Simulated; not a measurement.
Results of a calculation; reference values are marked as such.
Co2+, 25 electrons, occupied as [Ar] 3d7 (the NIST ground configuration).

Code: a radial shooting solver on a logarithmic mesh with Libxc functionals. Model: scalar-relativistic Kohn-Sham, SCAN, spin-unpolarised, spherical densities, finite nucleus; meta-GGA in the generalised Kohn-Sham scheme; Fermi nuclear charge, rms radius 3.7875 fm.

Energy parts (eV):
total: -37893.039
kinetic: 38383.892
electron-nucleus: -90301.032
Hartree: 15636.827
exchange-correlation: -1612.725

Orbitals (lengths in bohr, moments of r in powers of bohr):
orbital	occ.	eigenvalue (eV)	<1/r>	<r^4>
1s	2	-7638.113	27.03	0.00004653
2s	2	-927.9794	5.833	0.01029
2p	6	-795.8217	5.708	0.007834
3s	2	-125.1802	1.828	0.7718
3p	6	-86.8780	1.683	1.077
3d	7	-27.0291	1.312	4.542

The highest occupied level is 3d at -27.029 eV. The electron density at the nucleus is 1.735e+04 e/bohr^3 (large components only).

Empty levels of this run are not shown, since the potential may be unsettled where no density lies.

Cost: the run behind this took 0.19 s on one thread (processor not recorded).
